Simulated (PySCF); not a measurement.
How methods differ on the ionisation energy of Th⁷⁴⁺

Th⁷⁴⁺ [Ne] 3s2 3p4 [3p1/2^2 3p3/2^2, M_J = 2] → Th⁷⁵⁺ [Ne] 3s2 3p3 [3p1/2^2 3p3/2^1, M_J = 3/2], as a difference of total energies. All numbers are calculated (PySCF 2.14, the two-component X2C-1e Hamiltonian, in an uncontracted even-tempered set (17 s from 28 bohr⁻², ratio 2.4; 15 p from 37 bohr⁻², ratio 2.4; 4 d from 130 bohr⁻², ratio 2.6; 4 f from 190 bohr⁻², ratio 2.6)). Correlated levels: 1s2 frozen; the 50 highest virtual spinors dropped. "Screened" scales the spin-orbit matrix elements by Boettger's factors to mimic the two-electron term; Breit and QED terms are absent.

```json
{"method": "GHF (spin-free)", "ionisation energy (eV)": "9776.5"}
{"method": "GMP2 (spin-free)", "ionisation energy (eV)": "9777.9"}
{"method": "GHF (screened spin-orbit)", "ionisation energy (eV)": "9544.5"}
{"method": "GMP2 (screened spin-orbit)", "ionisation energy (eV)": "9545.2"}
```

Breit and QED terms and the two-electron picture change are absent.

The spin-free rows relax to the high-spin LS determinant and lack the spin-orbit shift.

The labels give the starting determinants; with spin-orbit coupling the two ends relaxed to ⟨J²⟩ = 6.00, ⟨L²⟩ = 3.39, ⟨S²⟩ = 1.44 and ⟨J²⟩ = 3.75, ⟨L²⟩ = 2.69, ⟨S²⟩ = 1.51.

For comparison: 9540 ± 90 eV (theoretical estimate listed by NIST; NIST Atomic Spectra Database, ionization energies).
